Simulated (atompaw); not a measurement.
**Pseudopotential generation for rubidium (Rb): PAW (atompaw), PBE, scalar-relativistic.**

| Item | Value |
| --- | --- |
| Element | Rb |
| Generator | atompaw 4.2.0.5 |
| Type | PAW |
| Functional | PBE |
| Relativity | scalar-relativistic |
| Frozen core | [Ar] 3d10 |
| Valence charge | 9 |
| Reference configuration | 4s2 4p6 4d0 5s0 5p1 |
| Partial waves | 4s (bound): rc 2.60 bohr; 5s (bound, empty): rc 2.35 bohr; 4p (bound): rc 2.80 bohr; 5p (bound): rc 2.85 bohr; 4d (bound, empty): rc 3.00 bohr; 4d channel at 1.6 Ry: rc 3.00 bohr |
| Local potential | troulliermartins scheme with l = 3 at 0 Ry, radius 2.95 bohr |
| Core correction | smooth core density matched at 2.60 bohr |
| Augmentation charge | gaussian compensation charge, radius 2.40 bohr; PAW radius 3.00 bohr; waves and projectors: custom polynom gramschmidtortho |

All-electron outer shells of the reference configuration (PBE, scalar-relativistic, ld1.x):

| shell | level (eV) | outermost node (bohr) | outermost maximum (bohr) |
| --- | --- | --- | --- |
| 3p | -226.33 | 0.19 | 0.44 |
| 3d | -105.42 | – | 0.39 |
| 4s | -33.33 | 0.62 | 1.25 |
| 4p | -17.37 | 0.64 | 1.42 |
| 5s | -2.91 | 1.78 | 4.11 |
| 5p | -1.35 | 2.18 | 6.29 |
| 4d | -0.62 | 0.70 | 5.98 |

What the tests gave:

```
Cutoffs needed                                           : 10 Ry and 18 Ry (the cutoffs (Ry, on a coarse ladder) from which the occupation-weighted sum of valence levels, in a spherical-Bessel basis at the reference potential, stays within 10 and 1 mRy of its value at 400 Ry)
Ghost test                                               : ghost state, extra bound levels that the all-electron valence spectrum of the same l lacks: s at -100.9 eV; a true bound ghost makes a file unfit for plane-wave use (spherical-Bessel basis up to 400 Ry, 20 bohr box)
Lowest eigenvalue of the overlap operator                : 0.32 (s channel)
Overlap eigenvalues printed by atompaw (projector basis) : 0.247, 0.512, 1.96, 79.2, 2.2e+04, 1.11e+05
Share of each valence orbital outside the PAW sphere     : 4s 1 %, 5s 89 %, 4p 5 %, 5p 97 %, 4d 86 %
```

Generation and tests took about 7.4 s on one core of a shared server CPU.
